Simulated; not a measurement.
Reactions of CH₆GaNO₂, SMILES `C[O][Ga]([NH2])[OH]`.

Program: an electronic-structure code. Geometries: PBE0-D4/def2-TZVP. ΔE: electronic, gas phase. CCSD(T)/CBS adds triple-zeta CCSD(T) − MP2 to the extrapolated MP2 energy (def2 sets, frozen cores). This one scheme is used for every species, atoms too. For atomizations the MP2-based limit and the directly extrapolated one differ by several kJ/mol either way, and by 10 to 25 for some Ge, Se and Sn compounds, so smaller differences from it don't rank the levels. Double bonds are as drawn, so ΔE can hold a change between cis and trans. Functionals use def2-TZVPP. No spin–orbit coupling; open shells (•) take unrestricted orbitals. Spin–orbit coupling would lower the free atoms: a little for C, O; clearly for Ga. Elements past krypton have def2 core potentials. For Br, Ga, In outer-core shells are correlated without core-valence functions, so the limit isn't a true one: a few kJ/mol of doubt a bond, and 10 to 20 or more in all where bonds break to atoms. Scalar relativity is left out up to krypton. One conformer a species, not always the lowest.

```tsv
reaction	CCSD(T)/CBS(def2) (eV)
`C[O][Ga]([NH2])[OH]` + `F/C=C/Br` → `[NH2][Ga]([OH])[Br]` + `CO/C=C/F`	?
`C[O][Ga]([NH2])[OH]` + H₂O → `C[O][Ga]([OH])[OH]` + NH₃	-0.19
`C[O][Ga]([NH2])[OH]` + `CC(O)(O)Cl` → `C[O][Ga]([NH2])[Cl]` + `CC(O)(O)O`	-0.83
`C[O][Ga]([NH2])[OH]` + H–F → `C[O][Ga]([NH2])[F]` + H₂O	-0.31
`C[O][Ga]([NH2])[OH]` → C• + Ga• + 6 H• + N• + 2 O•	40.87
`C[O][Ga]([NH2])[OH]` + H₂ → `C[O][GaH][OH]` + NH₃	0.12
`C[O][Ga]([NH2])[OH]` → `[NH2][Ga][OH]`• + `C[O]`•	?
`C[O][Ga]([NH2])[OH]` + H₂S → `C[O][Ga]([OH])[SH]` + NH₃	-0.58
`C[O][Ga]([NH2])[OH]` → `[CH2]` (triplet) + `[NH2][Ga]([OH])[OH]`	3.85
`C[O][Ga]([NH2])[OH]` + `[NH2][In]([Cl])[Br]` → `C[O][Ga]([NH2])[NH2]` + `[OH][In]([Cl])[Br]`	?
```

(1) Fill in the missing values. (Best estimate.)

Largest T1 diagnostic: 0.019, for `C[O]`•.

Answers

(1) Computed: `C[O][Ga]([NH2])[OH]` + `F/C=C/Br` → `[NH2][Ga]([OH])[Br]` + `CO/C=C/F`: -0.75 eV; `C[O][Ga]([NH2])[OH]` → `[NH2][Ga][OH]`• + `C[O]`•: +4.40 eV; `C[O][Ga]([NH2])[OH]` + `[NH2][In]([Cl])[Br]` → `C[O][Ga]([NH2])[NH2]` + `[OH][In]([Cl])[Br]`: +0.10 eV.

Wall-clock times of runs on species here (2 to 12 atoms): PBE0-D4/def2-TZVPP single point (23 runs), 0.05 to 12 s each on 2 to 4 threads; CCSD(T)/def2-TZVPP single point (23 runs), 0.1 s to 7.4 min each on 2 to 4 threads, plus one NVIDIA H100 GPU for 5 of the runs; PBE0-D4/def2-TZVP relaxation (23 runs), 0.15 s to 9 min each on 2 to 4 threads, plus one NVIDIA H100 GPU for 5 of the runs; PBE0-D4/def2-TZVP vibrational analysis (17 runs), 0.15 s to 8.5 min each on 2 to 4 threads, plus one NVIDIA H100 GPU for one of the runs. They ran on various AMD EPYC, Arm Neoverse and Intel Xeon processors (where recorded). Some hosts and some GPUs were shared, so the times are rough. The program was a development build.
